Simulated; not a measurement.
C₉H₇CuF₆O₂⁻, that is Cu(hfac)(C2Me2) with one electron more. The state is a doublet with charge -1. Geometry PBE-D4/def2-SVP, that of the neutral singlet; atoms count from 1.

```
atom   x (Å)   y (Å)   z (Å)
 Cu1   0.531   0.647   0.088
  O2   0.602  -1.214   0.697
  C3  -0.336  -2.032   0.449
  C4  -0.087  -3.441   1.034
  F5   1.125  -3.894   0.660
  F6  -1.011  -4.344   0.636
  F7  -0.116  -3.386   2.383
  C8  -1.539  -1.802  -0.249
  C9  -1.899  -0.542  -0.771
 C10  -3.283  -0.403  -1.444
 F11  -3.176   0.263  -2.609
 F12  -4.112   0.296  -0.637
 F13  -3.863  -1.597  -1.697
 O14  -1.242   0.543  -0.740
 H15  -2.234  -2.638  -0.379
 C16   2.167   1.646   0.535
 C17   3.343   1.123   1.247
 C18   1.377   2.420  -0.082
 C19   0.812   3.614  -0.730
 H20   3.769   0.244   0.723
 H21   4.130   1.901   1.326
 H22   3.075   0.790   2.270
 H23   1.558   4.435  -0.754
 H24  -0.086   3.975  -0.187
 H25   0.495   3.396  -1.769
```

Single mean-field runs in def2-TZVP are fitted with def2-universal-jkfit. The highest occupied level of the charge -1 doublet lies above zero (up to 0.86 eV). By energy differences its removal costs 0.80 eV (vertical, to the charge 0 singlet, at PBE0-D4/def2-TZVP); self-interaction error and the lack of diffuse functions both raise the level.

Estimate the Mulliken populations from the PBE0/def2-TZVP orbitals of the program.


```tsv
atom	charge (e)	spin (α − β)	d electrons
Cu1	0.23	0.00	9.65
O2	-0.51	0.16	–
C3	0.24	0.43	–
C4	0.41	0.02	–
F5	-0.19	0.00	–
F6	-0.19	0.00	–
F7	-0.19	0.01	–
C8	-0.51	-0.24	–
C9	0.25	0.43	–
C10	0.41	0.02	–
F11	-0.19	0.00	–
F12	-0.19	0.01	–
F13	-0.19	0.00	–
O14	-0.51	0.16	–
H15	0.10	0.01	–
C16	0.00	0.00	–
C17	-0.42	0.00	–
C18	0.01	0.00	–
C19	-0.42	0.00	–
H20	0.16	0.00	–
H21	0.12	0.00	–
H22	0.15	0.00	–
H23	0.12	0.00	–
H24	0.15	0.00	–
H25	0.16	0.00	–
```
Mulliken values and Mayer orders depend strongly on the basis.

Where does the spin sit?

Summed by element: Cu 0.00, O 0.32, C 0.64, F 0.02, H 0.01, of 1 unpaired in all. Largest on single atoms: C9 0.43, C3 0.43, C8 -0.24.

And the Mayer bond orders between bonded heavy atoms (over 0.3)?

Cu1–O2 0.56 (1.96 Å); Cu1–O14 0.57 (1.96 Å); Cu1–C16 0.57 (1.97 Å); Cu1–C18 0.56 (1.97 Å); O2–C3 1.26 (1.27 Å); C3–C4 1.12 (1.54 Å); C3–C8 1.28 (1.41 Å); C4–F5 1.13 (1.35 Å); C4–F6 1.11 (1.35 Å); C4–F7 1.13 (1.35 Å); C8–C9 1.28 (1.41 Å); C9–C10 1.12 (1.55 Å); C9–O14 1.26 (1.27 Å); C10–F11 1.13 (1.35 Å); C10–F12 1.12 (1.35 Å); C10–F13 1.11 (1.35 Å); C16–C17 0.98 (1.47 Å); C16–C18 2.25 (1.27 Å); C18–C19 0.97 (1.47 Å).
